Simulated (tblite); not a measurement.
C$_{9}$H$_{12}$, charge +1, doublet, geometry from GFN2-xTB (a state made from the parent by changing its charge; the spin is typed, not shown lowest); GFN1-xTB with ALPB(water) in tblite.

Input for tblite:
```
$ tblite run mol.xyz --method gfn1 --charge 1 --spin 1 --alpb water --json tblite.json --no-restart

# file mol.xyz
21

C     -2.43669334    -1.55200020    -0.08752277
C     -1.19149595    -0.75729472    -0.03571278
C     -1.23061383     0.64248736    -0.09360560
C     -0.05778139     1.41037006    -0.05683572
C     -0.12015502     2.88602778    -0.10470733
C      1.17352787     0.74713323     0.04128671
C      1.24925311    -0.65114078     0.10125664
C      2.55649576    -1.33473413     0.19265404
C      0.05718192    -1.38831871     0.05747994
H     -2.33471581    -2.49205667     0.45078264
H     -3.28798115    -0.99073970     0.29106165
H     -2.66175972    -1.80879480    -1.12787572
H     -2.18583825     1.14134534    -0.17049871
H     -0.21182707     3.27944347     0.91313060
H     -0.99297513     3.23316785    -0.65375355
H      0.78668623     3.31330672    -0.52700580
H      2.08472623     1.32691550     0.06909461
H      3.30642363    -0.70617568     0.66770678
H      2.47581561    -2.28618631     0.71418849
H      2.92157467    -1.55853846    -0.81513215
H      0.10155580    -2.46686650     0.10254250
```

Problem. What does tblite print? Leave out banner, timings and long lists.

Solution. 
```
xTB calculator
 | screened Coulomb repulsion
 | Coulomb electrostatics
 |  * isotropic Klopman-Ohno-Mataga-Nishimoto electrostatics
 |  * onsite third-order electrostatics
 | DFT-D3(BJ) dispersion correction
 | Interactions (3)
 | [1] alpb/gbsa reaction field model
 | [2] cds contribution to solvation
 | [3] empirical free energy shift and standard state/solvent correction

halogen bonding energy    0.0000000000000E+00 Eh
repulsion energy          4.3219019500742E-01 Eh
dispersion energy        -9.6513817105482E-03 Eh
interaction energy        1.4698779220798E-03 Eh
number of electrons       4.7000000000000E+01 e
integral cutoff           1.9731147476801E+01 bohr

------------------------------------------------------------
  cycle        total energy    energy error   density error
------------------------------------------------------------
      1     -25.05648810013  -2.5480497E+01   6.1745537E-01
      2     -25.06008586968  -3.5977695E-03   3.6768888E-01
      3     -25.05688670914   3.1991605E-03   3.2310675E-02
      4     -25.05632255517   5.6415398E-04   3.4468632E-02
      5     -25.06022365243  -3.9010973E-03   1.4418686E-03
      6     -25.06022435159  -6.9916691E-07   9.2264556E-04
      7     -25.06022564537  -1.2937748E-06   6.8299302E-04
      8     -25.06022715119  -1.5058202E-06   8.7514277E-05
      9     -25.06022717599  -2.4797327E-08   2.9264917E-05
     10     -25.06022717672  -7.3186612E-10   5.7868132E-06
------------------------------------------------------------

electronic energy        -2.5484235867937E+01 Eh
total energy             -2.5060227176718E+01 Eh

Post processing:
 | Mayer-Wiberg bond orders

[Info] JSON dump of results written to 'tblite.json'
```
